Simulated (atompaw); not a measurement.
# Cutoff test, actinium, PAW (atompaw)

Ac, PAW, made with atompaw 4.2.0.5 (PBE, scalar-relativistic). Core [Xe] 4f14 5d10 6s2, reference 5f0 6p6 6d1 7s0 7p0 (charge +2). Waves: 7s (bound, empty): rc 3.00 bohr; 7s channel at -0.4 Ry: rc 3.00 bohr; 6p (bound): rc 3.00 bohr; 7p (bound, empty): rc 3.00 bohr; 6d (bound): rc 3.00 bohr; 6d channel at -0.55 Ry: rc 3.00 bohr; 5f (bound, empty): rc 2.20 bohr; 5f channel at 0.45 Ry: rc 3.00 bohr. Local part: troulliermartins scheme with l = 4 at 0 Ry, radius 2.50 bohr. Core correction: smooth core density matched at 2.50 bohr. Augmentation charge: sinc compensation charge, radius 2.80 bohr; PAW radius 3.00 bohr; waves and projectors: custom polynom2 7 10 vanderbiltortho.

The pseudo-atom Hamiltonian at the reference potential is diagonalised in spherical Bessel functions j_l(qr) that vanish at 20 bohr, with q² up to the cutoff. All-electron valence levels (Ry): 7s -1.0230, 6p -2.3878, 7p -0.7081, 6d -0.9818, 5f -0.8916.

**Question.** How do the lowest levels (Ry) of each channel move with the cutoff, and are there ghosts?

**Answer.**

```csv
cutoff (Ry),s #1,s #2,s #3,p #1,p #2,d #1,d #2,f #1,f #2,Σ f·Δε (mRy)
8,-5.2305,-1.0221,-0.4372,-2.3732,-0.7044,-0.9695,-0.3890,-0.3334,-0.1783,100.0
12,-5.7564,-1.0225,-0.4373,-2.3842,-0.7074,-0.9800,-0.3920,-0.7796,-0.3121,23.4
21,-6.0085,-1.0229,-0.4374,-2.3869,-0.7079,-0.9813,-0.3924,-0.8889,-0.3142,5.6
30,-6.0098,-1.0230,-0.4412,-2.3875,-0.7081,-0.9816,-0.3925,-0.8912,-0.3150,1.9
45,-6.0116,-1.0230,-0.4583,-2.3877,-0.7081,-0.9818,-0.3926,-0.8913,-0.3150,0.5
55,-6.0129,-1.0230,-0.4595,-2.3877,-0.7081,-0.9818,-0.3926,-0.8913,-0.3150,0.4
400,-6.0131,-1.0230,-0.4597,-2.3878,-0.7081,-0.9818,-0.3926,-0.8916,-0.3150,0.0
```

Result: ghost state, extra bound levels that the all-electron valence spectrum of the same l lacks: s at -81.8 eV (a true bound ghost makes a file unfit for plane-wave use); 10 mRy is reached at 18 Ry and 1 mRy at 45 Ry.

The atompaw run behind this took 7.5 s (wall time) on one thread (processor not recorded).
